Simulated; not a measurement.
All-electron atom: Fr85+ in [He].

Method: Dirac Kohn-Sham, relativistic LDA (MacDonald-Vosko exchange, VWN5 correlation), spin-unpolarised, spherical densities, finite nucleus; Fermi nuclear charge, rms radius 5.6951 fm; computed with a radial shooting solver on a logarithmic mesh with Libxc functionals.

Energy parts (hartree):
total: -8432.1047
kinetic: 10798.6424
electron-nucleus: -19329.3718
Hartree: 129.3011
exchange-correlation: -30.6763

Orbitals (lengths in bohr, moments of r in powers of bohr; r(90%) holds 90 % of the orbital's charge):
| orbital | occ. | eigenvalue (hartree) | <r> | r(90%) | <r^2> | small-component weight |
|---|---|---|---|---|---|---|
| 1s1/2 | 2 | -4151.686 | 0.01480 | 0.0272 | 0.0003051 | 1.12e-01 |

The highest occupied level is 1s1/2 at -112973 eV. The density falls to 0.001 e/bohr^3 at r = 0.11 bohr. The electron density at the nucleus is 3.286e+06 e/bohr^3. Summed over all electrons, <r^2> = 0.0006101 bohr^2, which gives a Langevin (diamagnetic) susceptibility term of -0.000483 x 10^-6 cm^3/mol.

Run time: the run behind this needed 0.01 s of wall time on one thread (processor not recorded).
